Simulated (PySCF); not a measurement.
Spectrum to structure. Method used: TDDFT B3LYP/def2-SVPD, vertical, gas phase, core orbitals frozen in the response in PySCF. Geometries: GFN2-xTB, one conformer each.

| state | ν̃ (cm⁻¹) | f | main configurations (H = HOMO, L = LUMO) |
| --- | --- | --- | --- |
| S1 | 49780 | 0.0076 | H-1→L (53%), H→L (46%) |
| S2 | 55660 | 0.070 | H-2→L (66%), H-1→L (14%), H→L (14%) |
| S3 | 57320 | 0.0041 | H→L+1 (62%), H-1→L+1 (31%) |
| S4 | 58250 | 0.205 | H→L (31%), H-1→L (25%), H-2→L (22%) |
| S5 | 60700 | 0.011 | H-3→L (64%), H-1→L+1 (15%), H-4→L (9%) |
| S6 | 61230 | 0.058 | H-1→L+1 (31%), H→L+1 (23%), H-3→L (21%) |
| S7 | 63810 | 0.0024 | H-4→L (84%), H-3→L (12%) |
| S8 | 65100 | 0.070 | H→L+2 (83%) |

Triplets computed (Tamm–Dancoff): 4.44, 6.00, 6.64 eV.

Orbital energies (eV): HOMO-3 -9.65, HOMO-2 -9.22, HOMO-1 -8.45, HOMO -8.22, LUMO -1.13, LUMO+1 -0.05, LUMO+2 0.71.

**Question.** Which candidate is it? All have the formula C5H7F3O.
A. `C=C(CO)C(F)(F)CF`
B. `FC[C@@H]1CO[C@@H]1C(F)F`
C. `FC[C@@]1(F)C[C@@H](F)CO1`
D. `CO[C@H](C)C(F)=C(F)F`

**Answer.** A. Its S1, at 6.17 eV, is the lowest among the candidates; the nearest of the others has S1 at 6.44 eV. S1 is HOMO-1→LUMO (53%), HOMO→LUMO (46%). Löwdin shares by element: HOMO carbon 56% or more, oxygen 23% (atoms not listed hold the other 21%); LUMO carbon 59% or more, oxygen 7%, hydrogen 5% or more (atoms not listed hold the other 29%). At the same level the other candidates give, for their lowest levels:
- `CO[C@H](C)C(F)=C(F)F`: 6.44 eV (f 0.011); 6.64 eV (f 0.010); 6.92 eV (f 0.010); 7.07 eV (f 0.001); 7.43 eV (f 0.221); T1 4.54 eV; HOMO -7.44, LUMO -0.07 eV
- `FC[C@@]1(F)C[C@@H](F)CO1`: 7.95 eV (f 0.012); 8.38 eV (f 0.011); 8.52 eV (f 0.001); 8.69 eV (f 0.008); 8.87 eV (f 0.006); T1 7.82 eV; HOMO -8.57, LUMO 0.30 eV
- `FC[C@@H]1CO[C@@H]1C(F)F`: 6.94 eV (f 0.001); 7.08 eV (f 0.011); 7.55 eV (f 0.005); 7.84 eV (f 0.013); 8.25 eV (f 0.007); T1 6.57 eV; HOMO -7.76, LUMO 0.23 eV

Shape of the structure used: `[CH2:1]=[C:2]([CH2:3][OH:4])[C:5]([F:6])([F:7])[CH2:8][F:9]`: C1–C2–C3–O4 112°, C1–C2–C5–F6 22°, C2–C5–C8–F9 -178°, H–O4–C3–C2 180°.

Time and hardware: 4 timed runs behind this (TDDFT B3LYP/def2-SVPD; inputs of 16 atoms) needed 36 s to 1.8 min of wall time each, on one thread of Arm Neoverse N1 or Intel Xeon 6975P-C (where recorded). Some hosts were shared, so the times are rough.
